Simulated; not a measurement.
Consider the formal exchange of groups at a Zn–O bond: `C[SiH2][O][ZnH]` + `BCl` → `Cl[BH][ZnH]` + `C[SiH2]O`.

Gas-phase electronic energies from the program, PBE0-D4/def2-TZVP geometries. CCSD(T)/CBS is the MP2 limit (def2-TZVPP, def2-QZVPP) plus CCSD(T) − MP2 in def2-TZVPP, frozen cores. This one scheme is used for every species. DFT in def2-TZVPP. Scalar relativity is left out up to krypton. Each species was taken in one conformer, which may not be the lowest.

| level | ΔE (kJ/mol) |
| --- | --- |
| RPA@PBE/def2-TZVPP | 101.4 |
| HF/def2-QZVPP | 118.7 |

What does CCSD(T)/CBS give? (An estimate is asked.)

The calculation gave: +101.5 kJ/mol. The listed levels differ from it by -0.1, 17.2 kJ/mol.

Largest T1 diagnostic among the species: 0.015.

From PBE to PBE0 (25 % exact exchange), in def2-TZVPP and without D4, ΔE moves by +4.5 kJ/mol. Leaving LDA and LC-ωPBE aside and taking each functional with its dispersion term where it has one, the values, not all of them listed here, spread over 22.1 kJ/mol, from PBE-D4 to BHLYP-D4. In def2-TZVPP, CCSD(T) changes the Hartree–Fock value by −12.4 kJ/mol (the triples alone add −1.5 kJ/mol) and MP2 changes it by −6.3 kJ/mol.

CCSD(T)/CBS has its own doubt, a few kJ/mol, so smaller differences from it don't rank the levels.

Wall times of runs on species here (4 to 10 atoms): PBE0-D4/def2-TZVPP single point (4 runs), 0.55 to 4.6 s each on 2 threads; PBE0-D4/def2-TZVP vibrational analysis (4 runs), 3.1 s to 2.3 min each on 2 threads, plus one NVIDIA H100 GPU for one of the runs. They ran on AMD EPYC 7R13 or Arm Neoverse V1 (where recorded). Some hosts and some GPUs were shared, and the program was a development build.
